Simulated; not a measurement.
C₂H₆AlGaO (`C[C](=O)[AlH][GaH2]`), one more setting.

```yaml
crystal:
  periodic: [false, false, false]
  atoms:
    - {symbol: C, position_ang: [-1.114067, 0.213869, 1.628163]}
    - {symbol: C, position_ang: [-0.294151, 0.063855, 0.397220]}
    - {symbol: O, position_ang: [0.809977, -0.496826, 0.485025]}
    - {symbol: Al, position_ang: [-0.438140, 0.547429, -1.614331]}
    - {symbol: Ga, position_ang: [1.787510, -0.577918, -1.472927]}
    - {symbol: H, position_ang: [-1.328775, 1.276357, 1.783944]}
    - {symbol: H, position_ang: [-0.624895, -0.207990, 2.508277]}
    - {symbol: H, position_ang: [-2.086384, -0.263478, 1.466935]}
    - {symbol: H, position_ang: [-1.719523, 1.300765, -2.204223]}
    - {symbol: H, position_ang: [3.095233, 0.270560, -1.244382]}
    - {symbol: H, position_ang: [1.913215, -2.126624, -1.733722]}
basis:
  gaussian: {orbitals: pcseg-2, final_grid: {core_spheres: 8, valence_spheres: 7, degree: 23}}
total_charge: -1
magnetization: {spin_polarized: true, initial_magnetization: 1}
hamiltonian: {xc: {name: PBEsol}}
output: {forces: true}
```

```sh
$ dft run in.yaml --threads 4 --pin off --events-out ev --progress --plain --max-ram 10444MiB
```

Output, abridged:

```
Functional definition: PBEsol
1424 factors; their error is unknown
mean field evaluation 1: about -63104.9449 eV, gradient 4.0e1 eV
mean field evaluation 2: about -63091.8377 eV, gradient 6.2e1 eV
mean field evaluation 4: about -63111.3216 eV, gradient 9.3e0 eV
mean field evaluation 8: about -63111.7327 eV, gradient 1.8e-1 eV
mean field evaluation 16: about -63111.6806 eV, gradient 4.9e-3 eV
mean field -63111.68057321 eV, -2319.3114824317 hartree, gradient 2.3e-5 eV, S^2 0.754069; 2 other end points of the search recorded, 0 dependent functions left out
reference -63111.68064002 eV, -2319.3114848871 hartree; 36, 35 occupied and 215, 216 virtual orbitals, 1424 factors
Total energy: -63111.68064002 eV, -2319.3114848871 hartree
Atom 0 at    -1.114067     0.213869     1.628163 Å, force    -0.230166     0.128006    -0.071851 eV/Å
Atom 1 at    -0.294151     0.063855     0.397220 Å, force    -1.908080     1.380224    -2.153988 eV/Å
Atom 2 at     0.809977    -0.496826     0.485025 Å, force     2.840104    -1.509257     0.543880 eV/Å
Atom 3 at    -0.438140     0.547429    -1.614331 Å, force    -0.029691    -0.191444     1.001186 eV/Å
Atom 4 at     1.787510    -0.577918    -1.472927 Å, force    -0.877900     0.371256     0.302386 eV/Å
Atom 5 at    -1.328775     1.276357     1.783944 Å, force    -0.037098     0.281206     0.153939 eV/Å
Atom 6 at    -0.624895    -0.207990     2.508277 Å, force     0.204545    -0.182234     0.397033 eV/Å
Atom 7 at    -2.086384    -0.263478     1.466935 Å, force    -0.262457    -0.177299     0.059553 eV/Å
Atom 8 at    -1.719523     1.300765    -2.204223 Å, force    -0.293471     0.208273    -0.310589 eV/Å
Atom 9 at     3.095233     0.270560    -1.244382 Å, force     0.357639    -0.031804     0.064400 eV/Å
Atom 10 at     1.913215    -2.126624    -1.733722 Å, force     0.236573    -0.276926     0.014053 eV/Å
Dipole moment:     0.100760    -0.142274     0.449904 e Å
```

Run time 4 s (4 threads of an Arm Neoverse V2 on a shared host); peak host memory 0.41 GiB.
